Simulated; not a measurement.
A set of 12 reactions (group exchange), with CCSD(T)/CBS values in kJ/mol:

| reaction | ΔE |
| --- | --- |
| `N[SiH]([GaH2])BF` + `CN(C)CF` → `C[SiH](N)[GaH2]` + `CN(BF)CF` | -215.9 |
| `FC([SiH3])I` + `N[Si](F)(F)S` → `N[Si](F)([SiH3])S` + `FC(F)I` | 210.1 |
| `BN([SiH2][SiH3])[SiH2]Cl` + `NBF` → `NB(F)[SiH2]Cl` + `BN[SiH2][SiH3]` | 75.5 |
| `C[SiH](O)S[SiH3]` + `C#C[SiH2]O` → `O[SiH2]C#C[SiH3]` + `C[SiH](O)S` | 25.7 |
| `C[NH][GeH2][NH2]` + `NCF` → `CC(N)F` + `[NH2][GeH2][NH2]` | -61.8 |
| `O[SiH2][SiH](Cl)Cl` + `[NH2][AlH2]` → `[NH2][AlH][SiH2]O` + `Cl[SiH2]Cl` | 4.6 |
| `C=CB(C)N` + `BI` → `C=CBI` + `CBN` | -18.6 |
| `N[Si](O)(O)S` + `C#C` → `C#C[Si](N)(O)S` + H₂O | 72.6 |
| `C=CBC=[Se]` + `C[SiH3]` → `C=CBC[SiH3]` + `C=[Se]` | 8.6 |
| `C[CH](C)[In]([OH])[CH](C)C` + `CCC` → `C[CH](C)[In]([CH](C)C)[CH](C)C` + H₂O | 88.7 |
| `FC([SiH3])I` + `O[SiH](Cl)Cl` → `O[Si]([SiH3])(Cl)Cl` + `FCI` | -11.2 |
| `C[Si](C)(C)[Sn]([Cl])([Cl])[Cl]` + `CCl` → `C[Si](C)(C)Cl` + `[CH3][Sn]([Cl])([Cl])[Cl]` | -125.1 |

Computed with an electronic-structure code on PBE0-D4/def2-TZVP structures; ΔE is electronic, products minus reactants. CBS: MP2 limit from def2 TZ/QZ plus the TZ coupled-cluster correction, frozen cores. This one scheme is used for every species. Functionals use def2-TZVPP. def2 core potentials past Kr. For Ga, Ge, I, In, Se, Sn outer-core shells are correlated without core-valence functions, which leaves a few kJ/mol of doubt a bond. Scalar relativity is left out up to krypton. Each species was taken in one conformer, which may not be the lowest.

Q: Give the mean, mean absolute and largest difference (level minus CCSD(T)/CBS, kJ/mol) for: r2SCAN-D4, PBE0-D4, ωB97X-V, ωB97M-V, B2PLYP, PBE, HF/def2-TZVPP, MP2/def2-TZVPP, SCS-MP2/def2-TZVPP, CCSD(T)/def2-TZVPP, SCS-MP2/def2-QZVPP, HF/CBS(def2), MP2/CBS(def2), CCSD/CBS(def2). (Best estimate.)

A: Computed: 
```json
{"level": "r2SCAN-D4", "mean": "-0.4", "mean absolute": "6.3", "largest": "-19.2"}
{"level": "PBE0-D4", "mean": "-2.5", "mean absolute": "7.8", "largest": "-28.9"}
{"level": "ωB97X-V", "mean": "-0.7", "mean absolute": "4.9", "largest": "-18.4"}
{"level": "ωB97M-V", "mean": "-0.2", "mean absolute": "2.5", "largest": "-8.5"}
{"level": "B2PLYP", "mean": "0.2", "mean absolute": "4.6", "largest": "16.0"}
{"level": "PBE", "mean": "-2.8", "mean absolute": "13.8", "largest": "-40.0"}
{"level": "HF/def2-TZVPP", "mean": "0.9", "mean absolute": "7.4", "largest": "25.9"}
{"level": "MP2/def2-TZVPP", "mean": "-0.2", "mean absolute": "4.0", "largest": "9.4"}
{"level": "SCS-MP2/def2-TZVPP", "mean": "0.4", "mean absolute": "3.0", "largest": "6.6"}
{"level": "CCSD(T)/def2-TZVPP", "mean": "-1.3", "mean absolute": "2.0", "largest": "-6.2"}
{"level": "SCS-MP2/def2-QZVPP", "mean": "1.1", "mean absolute": "3.3", "largest": "8.8"}
{"level": "HF/CBS(def2)", "mean": "1.3", "mean absolute": "8.0", "largest": "26.4"}
{"level": "MP2/CBS(def2)", "mean": "1.1", "mean absolute": "5.0", "largest": "12.8"}
{"level": "CCSD/CBS(def2)", "mean": "0.1", "mean absolute": "1.5", "largest": "3.1"}
```

The largest T1 diagnostic in the set is 0.017, for `C=CBC=[Se]` (customary mark 0.02).

CCSD(T)/CBS is a level of theory with its own doubt, and the functionals carry their triple-zeta basis error, so these figures describe this set and don't rank the functionals.

Wall times of runs on species here (3 to 31 atoms): PBE0-D4/def2-TZVPP single point (46 runs), 0.2 to 8.5 s each on 2 to 11 threads, plus one NVIDIA H100 GPU for 4 of the runs; B97M-V/def2-TZVPP single point (42 runs), 0.55 to 14 s each on 2 to 11 threads, plus one NVIDIA H100 GPU for 3 of the runs; wB97M-V/def2-TZVPP single point (46 runs), 0.55 to 17 s each on 2 to 11 threads, plus one NVIDIA H100 GPU for 4 of the runs; MP2/def2-QZVPP single point (37 runs), 3.4 to 41 s each on 2 to 11 threads, plus one NVIDIA H100 GPU for 4 of the runs; CCSD(T)/def2-QZVPP single point (8 runs), 1.4 s to 2.8 min each on 2 to 4 threads, plus one NVIDIA H100 GPU for one of the runs; PBE0-D4/def2-TZVP vibrational analysis (38 runs), 0.8 s to 4.7 min each on 2 to 4 threads. They ran on various AMD EPYC, Arm Neoverse and Intel Xeon processors (where recorded). Some hosts and some GPUs were shared with other jobs. The program was a development build.
